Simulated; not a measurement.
Results of a calculation; reference values are marked as such.
All-electron atom: Al4+ in 1s1.75 2s2 2p5 3s0.25 (fractional occupations, a model configuration).

Level of theory: Dirac Kohn-Sham, PBE, spin-unpolarised, spherical densities, point nucleus; open shells fill j = l - 1/2 first (a radial shooting solver on a logarithmic mesh with Libxc functionals).

Energy parts (hartree):
total: -221.96255
kinetic: 222.53219
electron-nucleus: -510.05613
Hartree: 81.20039
exchange-correlation: -15.63900

Orbitals (lengths in bohr, moments of r in powers of bohr; <r^-3> diverges for s and p1/2; r(max) is where P^2 peaks):
1s1/2: occ. 1.75; eigenvalue (hartree) -59.70059; <r^2> 0.01918; <r^4> 0.0009515; r(max) 0.07802
2s1/2: occ. 2; eigenvalue (hartree) -6.73190; <r^2> 0.4196; <r^4> 0.3188; r(max) 0.4811
2p1/2: occ. 2; eigenvalue (hartree) -5.38590; <r^2> 0.3782; <r^4> 0.3068; r(max) 0.4051
2p3/2: occ. 3; eigenvalue (hartree) -5.36637; <r^2> 0.3806; <r^4> 0.3103; <r^-3> 41.95; r(max) 0.4065
3s1/2: occ. 0.25; eigenvalue (hartree) -1.85572; <r^2> 3.624; <r^4> 19.90; r(max) 1.600

The highest occupied level is 3s1/2 at -50.497 eV. Summed over all electrons, <r^2> = 3.677 bohr^2, which gives a Langevin (diamagnetic) susceptibility term of -2.91 x 10^-6 cm^3/mol.

Cost: the calculation behind this took 0.06 s on one thread (processor not recorded).
